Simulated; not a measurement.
Consider the formal exchange of groups at a Te–C bond: `C[Te]C(F)(F)F` + `BC` → `CB[Te]C` + `FC(F)F`.

Calculated with an electronic-structure code (gas phase, PBE0-D4/def2-TZVP geometries, no zero-point term in ΔE). CBS: MP2 limit from def2 TZ/QZ plus the TZ coupled-cluster correction, frozen cores. This one scheme is used for every species. DFT in def2-TZVPP. B3LYP here is the variant with VWN-RPA as its local correlation; programs differ in this. Elements past krypton have def2 core potentials. For Te outer-core shells are correlated without core-valence functions, which leaves a few kJ/mol of doubt a bond. One conformer a species, not always the lowest.

CCSD(T)/CBS gives -138.9 kJ/mol.

Q: Another level gave -134.6 kJ/mol. Which?
A. MP2/def2-TZVPP
B. PBE-D4/def2-TZVPP
C. PBE0-D4/def2-TZVPP
D. B3LYP/def2-TZVPP

A: B. PBE-D4 -134.6, PBE0-D4 -140.1, B3LYP -128.1, MP2/def2-TZVPP -149.5 kJ/mol.

Largest T1 diagnostic among the species: 0.013.

From PBE to PBE0 (25 % exact exchange), in def2-TZVPP and without D4, ΔE moves by −5.5 kJ/mol. In def2-TZVPP, CCSD(T) changes the Hartree–Fock value by −7.5 kJ/mol (the triples alone add −1.3 kJ/mol) and MP2 changes it by −13.4 kJ/mol.

CCSD(T)/CBS has its own doubt, a few kJ/mol and more with outer-core shells, so smaller differences from it don't rank the levels.

Wall times of runs on species here (5 to 11 atoms): PBE-D4/def2-TZVPP single point (4 runs), 0.65 to 2.7 s each; CCSD(T)/def2-TZVPP single point (4 runs), 4.3 s to 7.2 min each. They ran on 2 to 4 threads of Arm Neoverse V1 or Arm Neoverse V2 (where recorded). Some hosts were shared, so the times are rough. The program was a development build.
